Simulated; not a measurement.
All-electron atom: Pb XXIV in [Kr] 4d10 4f13. Calculated with a radial shooting solver on a logarithmic mesh with Libxc functionals: Dirac Kohn-Sham, BP86, spin-unpolarised, spherical densities, finite nucleus; open shells fill j = l - 1/2 first; Fermi nuclear charge, rms radius 5.5012 fm.

Normalised radial functions P(r) = r R(r) (large component), r in bohr:

r	4s1/2	4p1/2
0.002384	0.3632	0.0692
0.003055	0.4131	0.0915
0.003883	0.4579	0.1207
0.004976	0.4940	0.1612
0.006377	0.5098	0.2155
0.008171	0.4923	0.2866
0.01047	0.4254	0.3767
0.01342	0.2939	0.4848
0.0172	0.0889	0.6032
0.02186	-0.1718	0.7095
0.02801	-0.4678	0.7755
0.0359	-0.7109	0.7440
0.046	-0.7826	0.5535
0.05895	-0.5660	0.1665
0.07554	-0.0321	-0.3760
0.0968	0.6565	-0.9016
0.1231	1.1141	-1.1184
0.1577	0.9600	-0.7766
0.2021	0.0591	0.1424
0.259	-1.1396	1.2244
0.3318	-1.8780	1.8541
0.4252	-1.7568	1.7226
0.5449	-1.0819	1.0917
0.6927	-0.4543	0.4842
0.8877	-0.1155	0.1340
1.138	-0.0164	0.0213
1.458	-0.0011	0.0017

4s1/2: eigenvalue -1429.9 eV, 3 radial nodes at r = 0.0188, 0.0765, 0.205 bohr, <r> = 0.381 bohr, 90 % of the charge inside 0.545 bohr. 4p1/2: eigenvalue -1308.4 eV, 2 radial nodes at r = 0.0639, 0.196 bohr, <r> = 0.381 bohr, 90 % of the charge inside 0.552 bohr.

Cost: the calculation behind this took 0.16 s (wall time) on one thread (processor not recorded).
